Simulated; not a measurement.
The curium ion Cm2+ inside a hard spherical wall (all orbitals vanish at R), configuration held at [Rn] 5f8 and not refilled when levels cross. Calculated with a radial shooting solver on a logarithmic mesh with Libxc functionals: scalar-relativistic Kohn-Sham, LDA (Slater exchange, VWN5 correlation), spin-polarised, spherical densities, finite nucleus; open shells are filled with parallel spins first (spin-orbit coupling, left out, can overturn this in heavy ions); Fermi nuclear charge, rms radius 5.8153 fm. Eigenvalues in eV for spin up, with the zero of energy where the potential of the charges vanishes at infinity; a dash marks a level that is unbound or too diffuse for the functional's potential to be trusted. A positive occupied level is held by the wall or, in an anion where self-interaction has pushed it up, behind a barrier. The pressure on the wall is -dE/dV.

[
 {"R (bohr)": "free", "E (hartree)": "-31183.7053", "kinetic (hartree)": "37301.046", "e(5d)": "-131.31", "e(6s)": "-67.881", "e(6p)": "-38.319", "e(5f)": "-18.260", "e(7s, empty)": "-15.312", "e(6d, empty)": "-13.770", "pressure (GPa)": "0"},
 {"R (bohr)": "20", "E (hartree)": "-31183.7053", "kinetic (hartree)": "37301.046", "e(5d)": "-131.31", "e(6s)": "-67.881", "e(6p)": "-38.319", "e(5f)": "-18.260", "e(7s, empty)": "-15.312", "e(6d, empty)": "-13.770", "pressure (GPa)": "< 0.0001"},
 {"R (bohr)": "12", "E (hartree)": "-31183.7053", "kinetic (hartree)": "37301.046", "e(5d)": "-131.31", "e(6s)": "-67.881", "e(6p)": "-38.319", "e(5f)": "-18.260", "e(7s, empty)": "-15.312", "e(6d, empty)": "-13.770", "pressure (GPa)": "< 0.0001"},
 {"R (bohr)": "10", "E (hartree)": "-31183.7053", "kinetic (hartree)": "37301.046", "e(5d)": "-131.31", "e(6s)": "-67.881", "e(6p)": "-38.319", "e(5f)": "-18.260", "e(7s, empty)": "-15.311", "e(6d, empty)": "-13.770", "pressure (GPa)": "< 0.0001"},
 {"R (bohr)": "7", "E (hartree)": "-31183.7051", "kinetic (hartree)": "37301.047", "e(5d)": "-131.30", "e(6s)": "-67.871", "e(6p)": "-38.311", "e(5f)": "-18.250", "e(7s, empty)": "-15.191", "e(6d, empty)": "-13.723", "pressure (GPa)": "0.0131"},
 {"R (bohr)": "6", "E (hartree)": "-31183.7042", "kinetic (hartree)": "37301.056", "e(5d)": "-131.25", "e(6s)": "-67.830", "e(6p)": "-38.275", "e(5f)": "-18.204", "e(7s, empty)": "-14.797", "e(6d, empty)": "-13.564", "pressure (GPa)": "0.141"},
 {"R (bohr)": "5", "E (hartree)": "-31183.6964", "kinetic (hartree)": "37301.128", "e(5d)": "-130.98", "e(6s)": "-67.609", "e(6p)": "-38.080", "e(5f)": "-17.957", "e(7s, empty)": "-13.252", "e(6d, empty)": "-12.907", "pressure (GPa)": "1.84"},
 {"R (bohr)": "3.5", "E (hartree)": "-31183.4191", "kinetic (hartree)": "37303.146", "e(5d)": "-127.07", "e(6s)": "-64.527", "e(6p)": "-34.934", "e(5f)": "-14.371", "e(7s, empty)": "1.461", "e(6d, empty)": "-6.147", "pressure (GPa)": "131"},
 {"R (bohr)": "3", "E (hartree)": "-31182.7371", "kinetic (hartree)": "37307.287", "e(5d)": "-121.59", "e(6s)": "-60.163", "e(6p)": "-29.836", "e(5f)": "-9.234", "e(7s, empty)": "20.303", "e(6d, empty)": "2.813", "pressure (GPa)": "621"}
]

Cost: 9 timed runs behind this took 0.33 to 0.39 s of wall time each (median 0.36 s), on one thread (processor not recorded).
